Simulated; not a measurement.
The numbers below are computed, except where a source is named.
Ho2+, configuration [Xe] 4f11.

Code: a radial shooting solver on a logarithmic mesh with Libxc functionals. Model: scalar-relativistic Kohn-Sham, PBE, spin-unpolarised, spherical densities, point nucleus.

Energy parts (hartree):
total: -12615.6820
kinetic: 13645.3438
electron-nucleus: -30884.9508
Hartree: 4893.8797
exchange-correlation: -269.9546

Orbitals (lengths in bohr, moments of r in powers of bohr):
orbital  occ.  eigenvalue (hartree)   <1/r>
1s          2             -2040.145   76.07
2s          2             -341.6754   17.69
2p          6             -302.7264   16.38
3s          2             -76.71131   6.517
3p          6             -64.81131   6.098
3d         10             -49.72399   5.782
4s          2             -15.56744   2.749
4p          6             -11.65276   2.518
4d         10              -6.36749   2.221
5s          2              -2.37646   1.038
5p          6              -1.47301  0.8625
4f         11              -0.63498   1.603
6s          0              -0.54011  0.3774
5d          0              -0.49686  0.5217

The highest occupied level is 4f at -17.279 eV. The density falls to 0.001 e/bohr^3 at r = 3.37 bohr. Summed over all electrons, <r^2> = 37.72 bohr^2, which gives a Langevin (diamagnetic) susceptibility term of -29.9 x 10^-6 cm^3/mol.

Run on one thread of a shared host, so times are rough (Arm Neoverse N1): 0.21 s of CPU time, 0.21 s wall, 15 iterations on 2587 mesh points.
